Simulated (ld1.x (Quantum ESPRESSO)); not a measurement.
**Which change was made? (U, TM semilocal)**

ld1.x (Quantum ESPRESSO) 7.5 input, shortened:

```
&input
   title='U', zed=92., rel=1, dft='BP', iswitch=3,
   config='[Rn] 5f3 6d1 7s0 7p0'
 /
 &inputp
   pseudotype=1, tm=.true., lloc=1,
   nlcc=.true., new_core_ps=.true., rcore=1.05
 /
4
6S  1  0   2.00   0.00  2.60  2.60  0.0
6D  3  2   1.00   0.00  2.30  2.30  0.0
5F  4  3   3.00   0.00  1.20  1.20  0.0
6P  2  1   6.00   0.00  2.95  2.95  0.0
 &test
   configts(1)='5f3 6s2 6p6 6d1 7s0 7p0'
 /
```

Cutoffs, loose and tight: the cutoffs (Ry, on a coarse ladder) from which the occupation-weighted sum of valence levels, in a spherical-Bessel basis at the reference potential, stays within 10 and 1 mRy of its value at 400 Ry. They do not see the model core or the augmentation charge, which bear on the density cutoff. Test errors are all-electron minus pseudo excitation energies from the reference, over the configurations 5f3 6s2 6p6 6d1 7s2 7p0; 5f3 6s2 6p6 6d1 7s1 7p0; 5f3 6s2 6p6 6d0 7s0 7p0; 5f3 6s2 6p6 6d1 7s1 7p1; 5f3 6s2 6p6 6d1.5 7s1.5 7p0; 5f3 6s2 6p6 6d0 7s2 7p0; 5f2 6s2 6p6 6d2 7s1 7p0; variants that change the core or the reference have their own tests. The largest error is taken over the tests solved by every variant that gives reliable tests at all, those not shown here included: 5f2 6s2 6p6 6d2 7s1 7p0; 5f3 6s2 6p6 6d0 7s0 7p0; 5f3 6s2 6p6 6d0 7s2 7p0; 5f3 6s2 6p6 6d1 7s1 7p0.

The base gives: outcome: generated; cutoff, loose: 120 Ry; cutoff, tight: 160 Ry; bound ghosts: p (extra level of the local part); largest test error (meV): -12357.

On the changes marked as counting shells twice: ld1.x takes every shell without a wave as core, so the model core holds the marked electrons as well and exchange and correlation see them twice. This cancels in the reference configuration, but the file is broken for other ones, and its errors say nothing about a proper core correction.

Problem. After one change the result is: outcome: generated; cutoff, loose: 90 Ry; cutoff, tight: 100 Ry; bound ghosts: s; largest test error (meV): -673. Which change was it?
A. all radii but the core radius scaled by about 1.24 (s 3.22, p 3.64, d 2.84, f 1.48 bohr)
B. reference 5f3 6s2 6p6 6d1 7s1 7p0 (7s counted twice)
C. wave 6s (bound): rc 2.60 bohr becomes 6s (bound): rc 3.58 bohr
D. core [Rn], valence charge 6; reference 5f3 6d1 7s1.5 7p0; waves now 7s (bound): rc 2.55 bohr; 7p (bound): rc 3.20 bohr; 5f (bound): rc 1.70 bohr; 6d (bound): rc 3.60 bohr; local potential the d channel; core correction none
E. local potential the f channel

Solution. D. The others give: reference 5f3 6s2 6p6 6d1 7s1 7p0 (7s counted twice) → outcome: generated, misses its reference levels by 3.65 eV; cutoff, loose: 120 Ry; cutoff, tight: 160 Ry; bound ghosts: s, p (extra level of the local part), f; largest test error (meV): +4457 over the solved tests; 2 of 7 tests not solved or not reliable | all radii but the core radius scaled by about 1.24 (s 3.22, p 3.64, d 2.84, f 1.48 bohr) → outcome: generated; cutoff, loose: 100 Ry; cutoff, tight: 120 Ry; bound ghosts: s, p (extra level of the local part); largest test error (meV): -11494 | local potential the f channel → outcome: generated; cutoff, loose: 120 Ry; cutoff, tight: 160 Ry; bound ghosts: p; largest test error (meV): -12357 | wave 6s (bound): rc 2.60 bohr becomes 6s (bound): rc 3.58 bohr → outcome: generated; cutoff, loose: 120 Ry; cutoff, tight: 160 Ry; bound ghosts: s, p (extra level of the local part); largest test error (meV): -11459. In the semilocal form every listed channel keeps its own potential, so the choice of the local channel does not act on these tests. It acts once the file is put into the separable form.

Timing: 6 timed runs behind this took 2.8 to 8.1 s of wall time each (median 4 s), on one thread (processor not recorded).
